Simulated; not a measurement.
The numbers below are computed, except where a source is named.
Rf+, 103 electrons, occupied as [Rn] 5f14 6d1 7s2.

Code: a radial shooting solver on a logarithmic mesh with Libxc functionals. Model: non-relativistic Kohn-Sham, PBE, spin-unpolarised, spherical densities, point nucleus; relativity is left out, which matters for an element this heavy.

Energy parts (hartree):
| part | energy |
|---|---|
| total | -34341.3678 |
| kinetic | 34335.2802 |
| electron-nucleus | -81460.7584 |
| Hartree | 13317.0126 |
| exchange-correlation | -532.9022 |

Orbitals (lengths in bohr, moments of r in powers of bohr; <r^-3> diverges for s and p1/2; r(max) is where P^2 peaks):
| orbital | occ. | eigenvalue (hartree) | <r^-3> | r(max) | <1/r> |
|---|---|---|---|---|---|
| 1s | 2 | -4762.488 | - | 0.009651 | 103.4 |
| 2s | 2 | -846.9092 | - | 0.05204 | 24.66 |
| 2p | 6 | -822.8047 | 41270 | 0.04021 | 24.71 |
| 3s | 2 | -222.2374 | - | 0.1396 | 9.818 |
| 3p | 6 | -210.1151 | 9592 | 0.1304 | 9.790 |
| 3d | 10 | -187.4590 | 1770 | 0.1011 | 9.757 |
| 4s | 2 | -59.82757 | - | 0.2996 | 4.558 |
| 4p | 6 | -53.98368 | 2631 | 0.2953 | 4.489 |
| 4d | 10 | -43.02118 | 453.4 | 0.2813 | 4.357 |
| 4f | 14 | -27.63635 | 124.8 | 0.2331 | 4.162 |
| 5s | 2 | -13.55925 | - | 0.5967 | 2.195 |
| 5p | 6 | -11.11714 | 691.8 | 0.6090 | 2.107 |
| 5d | 10 | -6.74299 | 103.2 | 0.6374 | 1.915 |
| 5f | 14 | -1.42900 | 17.95 | 0.7158 | 1.485 |
| 6s | 2 | -2.12241 | - | 1.269 | 0.9218 |
| 6p | 6 | -1.42817 | 104.4 | 1.379 | 0.8209 |
| 6d | 1 | -0.44863 | 7.717 | 1.790 | 0.5637 |
| 7s | 2 | -0.37264 | - | 3.233 | 0.3412 |

The highest occupied level is 7s at -10.140 eV. Virial ratio -V/T = 2.00018. The density falls to 0.001 e/bohr^3 at r = 4.94 bohr. Summed over all electrons, <r^2> = 81.51 bohr^2, which gives a Langevin (diamagnetic) susceptibility term of -64.6 x 10^-6 cm^3/mol.

Time and hardware: the calculation behind this took 0.17 s of wall time on one thread (processor not recorded).
